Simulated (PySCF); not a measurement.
Telling isomers of C$_{8}$H$_{8}$O apart by NMR

[PySCF 2.14.0 with density-fitted response routines: shieldings: GIAO PBE0/pcSseg-1; coordinates at the GFN2-xTB level; no solvent model; non-relativistic Hamiltonian; rapidly exchanging positions averaged; a single conformation]

Referencing at the same level of theory: ¹H and ¹³C against TMS. Where no couplings were computed, multiplicities follow the n + 1 count of equivalent neighbours, and m marks all less simple cases (inequivalent or close neighbours, rings, F or P nearby). Shifts are as computed. Against solution values, carbons near 30 ppm lie about +3 ppm off and those near 130 ppm about +5 ppm. Of 1211 compounds with measured shifts, 218 miss one by over three times the rms of a fit or turn the order of signals round; such compounds aren't used in these exercises.

(1) Tabulate the signals of `Cc1cccc(=O)cc1`, `C#CC#C[C@H](C)C(C)=O`, `C=C1C=C/C1=C\C(C)=O` and their relative energies.

(2) What is the quickest way to tell Cc1cccc(=O)cc1 from C=C1C=C/C1=C\C(C)=O?

(3) What is the quickest way to tell Cc1cccc(=O)cc1 from C#CC#C[C@H](C)C(C)=O?

(4) What is the quickest way to tell C#CC#C[C@H](C)C(C)=O from C=C1C=C/C1=C\C(C)=O?

Results:

(1) 
```tsv
SMILES	carbon types	δC	δH	E rel. (kcal/mol)
Cc1cccc(=O)cc1	2×C 5×CH 1×CH3	188.1, 152.8, 152.5, 151.8, 142.3, 140.3, 139.0, 30.3	7.14 (m, 1H), 7.11 (m, 1H), 7.09 (m, 1H), 7.07 (m, 1H), 6.94 (m, 1H), 2.37 (s, 3H)	0.0
C#CC#C[C@H](C)C(C)=O	4×C 2×CH 2×CH3	207.5, 81.4, 77.5, 74.3, 73.5, 41.0, 30.8, 17.8	3.23 (q, 1H), 2.52 (s, 3H), 1.38 (s, 1H), 1.34 (d, 3H)	61.6
C=C1C=C/C1=C\C(C)=O	3×C 3×CH 1×CH2 1×CH3	200.2, 165.3, 163.5, 159.6, 155.9, 110.4, 101.1, 34.9	8.20 (d, 1H), 7.60 (d, 1H), 5.90 (s, 1H), 5.06 (m, 1H), 5.00 (m, 1H), 2.28 (s, 3H)	36.8
```

Energies are electronic energies at PBE0/pcSseg-1 on these geometries, without zero-point or thermal terms, each for the one conformer computed, which needn't be the lowest.

(2) Both give the same number of carbon signals, but DEPT or the intensities differ. The first has a unsaturated ring CH at 139.0 ppm, the second a terminal =CH2 carbon at 101.1 ppm. Their most deshielded carbons lie at 188.1 and 200.2 ppm. In the proton spectra the most deshielded non-exchanging signals are 7.14 (m, 1H) and 8.20 (d, 1H).

(3) Both give the same number of carbon signals, but DEPT or the intensities differ. The first has a unsaturated ring CH at 152.8 ppm, the second an alkyne carbon (C) at 81.4 ppm. Their most deshielded carbons lie at 188.1 and 207.5 ppm. In the proton spectra the most deshielded non-exchanging signals are 7.14 (m, 1H) and 3.23 (q, 1H).

(4) Both give the same number of carbon signals, but DEPT or the intensities differ. The first has an alkyne carbon (C) at 81.4 ppm, the second an alkene CH at 165.3 ppm. Their most deshielded carbons lie at 207.5 and 200.2 ppm. In the proton spectra the most deshielded non-exchanging signals are 3.23 (q, 1H) and 8.20 (d, 1H).

Timing: 3 timed runs behind this (PBE0/pcSseg-1 NMR shielding; inputs of 17 atoms) needed 20 to 46 s of wall time each, on one thread of Intel Xeon 6975P-C (where recorded). Some hosts were shared, so the times are rough.
